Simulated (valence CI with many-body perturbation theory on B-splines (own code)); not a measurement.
Values are calculated unless marked as measured or tabulated.
**Level structure of Og⁶⁷⁺**

Method: relativistic CI+MBPT: five valence electrons over a frozen Dirac-Fock core [Kr] 4d10, radial functions for each j: 7 s, 7 p, 7 d, 7 f, 4 g, 2 h, with the one-electron correlation potential Σ1, the two-electron term Σ2, the three-electron term Σ3, Breit, model QED; selected CI, second order for the rest, scaled by the run's own slope (own B-spline code, finite nucleus).

The last digits are not significant, and no measured levels were compared; by estimate large intervals hold to a few tenths of a per cent, small ones and those within an open d or f shell to about a per cent. Among the levels kept, up to 980 cm⁻¹ of a level comes from second order outside the variational space, and about a tenth of that is noise between levels of different J, which matters for small intervals. Only levels of the ground parity were solved; by the run's estimate the other parity begins above the list, which can be wrong where configurations are misplaced. The start configuration was taken from a lighter ion of the sequence.

Levels 136 to 180 of 191, with energies above the lowest level, (4f5/2^5) J=5/2. "Leading %" is the weight of the configuration and term that name the level; weights of strongly mixed levels are sums over their largest components and can fall short. In the jj column 3d3/2^4 stands for four electrons in 3d with j = 3/2.

```csv
No.,Configuration,Term,J,E (cm⁻¹),Leading %,Leading jj,Second component,g
136,4f5,4F°,3/2,1646400,46,4f5/2^2 4f7/2^3 (98 %),16 % 4f5 2P°,0.926
137,4f5,2I°,11/2,1649100,49,4f5/2^2 4f7/2^3 (99 %),41 % 4f5 4G°,1.061
138,4f5,4G°,5/2,1668500,26,4f5/2^2 4f7/2^3 (96 %),25 % 4f5 4F°,0.995
139,4f5,2K°,13/2,1669700,55,4f5/2^2 4f7/2^3 (96 %),30 % 4f5 2I°,0.993
140,4f5,2P°,1/2,1685500,49,4f5/2^2 4f7/2^3 (91 %),46 % 4f5 4D°,0.373
141,4f5,2G°,7/2,1690600,50,4f5/2^2 4f7/2^3 (91 %),21 % 4f5 2F°,1.026
142,4f5,2K°,15/2,1701400,76,4f5/2^2 4f7/2^3 (97 %),14 % 4f5 2L°,1.050
143,4f5,2F°,5/2,1702300,73,4f5/2^2 4f7/2^3 (87 %),10 % 4f5 2D°,0.925
144,4f5,2H°,9/2,1702500,44,4f5/2^2 4f7/2^3 (94 %),36 % 4f5 2G°,1.023
145,4f5,4G°,7/2,1711400,48,4f5/2^2 4f7/2^3 (98 %),28 % 4f5 2F°,1.038
146,4f5,2D°,3/2,1736700,50,4f5/2^2 4f7/2^3 (81 %),20 % 4f5 4D°,1.107
147,4f5,2G°,9/2,1786800,64,4f5/2^2 4f7/2^3 (96 %),22 % 4f5 2H°,1.065
148,4f5,2H°,11/2,1799100,71,4f5/2^2 4f7/2^3 (94 %),12 % 4f5 4G°,1.082
149,4f5,2P°,3/2,1799800,62,4f5/2^2 4f7/2^3 (96 %),30 % 4f5 2D°,1.135
150,4f5,6H°,15/2,1818300,32,4f5/2 4f7/2^4 (97 %),26 % 4f5 2L°,1.105
151,4f5,4I°,13/2,1824400,42,4f5/2 4f7/2^4 (98 %),22 % 4f5 6H°,1.096
152,4f5,4K°,17/2,1853700,46,4f5/2 4f7/2^4 (100 %),23 % 4f5 2L°,1.096
153,4f5,4G°,7/2,1861700,29,4f5/2 4f7/2^4 (98 %),27 % 4f5 4F°,1.029
154,4f5,2N°,21/2,1864400,50,4f5/2 4f7/2^4 (99 %),34 % 4f5 4M°,1.052
155,4f5,2M°,19/2,1865200,41,4f5/2 4f7/2^4 (100 %),39 % 4f5 4L°,1.072
156,4f5,4G°,11/2,1866600,36,4f5/2 4f7/2^4 (96 %),19 % 4f5 2H°,1.192
157,4f5,2H°,9/2,1871700,22,4f5/2 4f7/2^4 (97 %),17 % 4f5 4F°,1.080
158,4f5,4D°,1/2,1890700,53,4f5/2 4f7/2^4 (95 %),22 % 4f5 2P°,0.546
159,4f5,4D°,5/2,1899200,36,4f5/2 4f7/2^4 (92 %),23 % 4f5 2D°,1.241
160,4f5,2F°,7/2,1902800,62,4f5/2^2 4f7/2^3 (74 %),17 % 4f5 2G°,1.106
161,4f5,2I°,13/2,1907700,40,4f5/2 4f7/2^4 (99 %),29 % 4f5 4H°,1.077
162,4f5,2D°,5/2,1909500,60,4f5/2^2 4f7/2^3 (86 %),30 % 4f5 2F°,1.085
163,4f5,4G°,11/2,1914900,33,4f5/2 4f7/2^4 (96 %),26 % 4f5 2I°,1.075
164,4f5,2H°,9/2,1926500,26,4f5/2 4f7/2^4 (96 %),18 % 4f5 4G°,1.029
165,4f5,2K°,15/2,1928700,50,4f5/2 4f7/2^4 (98 %),26 % 4f5 2L°,1.040
166,4f5,4F°,3/2,1938300,26,4f5/2 4f7/2^4 (96 %),22 % 4f5 2D°,1.189
167,4f5,2F°,5/2,1945800,44,4f5/2 4f7/2^4 (96 %),27 % 4f5 2D°,0.964
168,4f5,2H°,9/2,1945800,40,4f5/2 4f7/2^4 (97 %),32 % 4f5 2G°,0.997
169,4f5,2F°,7/2,1947800,61,4f5/2 4f7/2^4 (78 %),15 % 4f5 2G°,1.094
170,4f5,2D°,3/2,1956100,36,4f5/2 4f7/2^4 (97 %),35 % 4f5 2P°,1.134
171,4f5,2F°,5/2,1963100,24,4f5/2 4f7/2^4 (96 %),21 % 4f5 4G°,1.123
172,4f5,2H°,11/2,1976200,52,4f5/2 4f7/2^4 (98 %),17 % 4f5 2I°,1.056
173,4f5,2I°,13/2,1981400,33,4f5/2 4f7/2^4 (98 %),20 % 4f5 4I°,1.060
174,4f5,2F°,7/2,1994300,21,4f5/2 4f7/2^4 (95 %),19 % 4f5 4G°,1.129
175,4f5,4D°,7/2,2031500,27,4f5/2 4f7/2^4 (95 %),23 % 4f5 2G°,1.110
176,4f5,2L°,17/2,2031800,54,4f5/2 4f7/2^4 (98 %),23 % 4f5 2M°,1.043
177,4f5,2H°,11/2,2033800,52,4f5/2 4f7/2^4 (96 %),22 % 4f5 2I°,1.051
178,4f5,2I°,13/2,2045200,46,4f5/2 4f7/2^4 (98 %),28 % 4f5 2K°,1.047
179,4f5,4F°,9/2,2053200,27,4f5/2 4f7/2^4 (98 %),27 % 4f5 4G°,1.137
180,4f5,2K°,15/2,2060300,48,4f5/2 4f7/2^4 (98 %),19 % 4f5 2L°,1.058
```

Where two levels of one J and parity lie close, their mixing, g and order are uncertain.

Time and hardware: the calculation behind this took 4.1 min of wall time on one thread of Intel Xeon at 2.3 GHz. The host was shared with other jobs, which can slow a run.
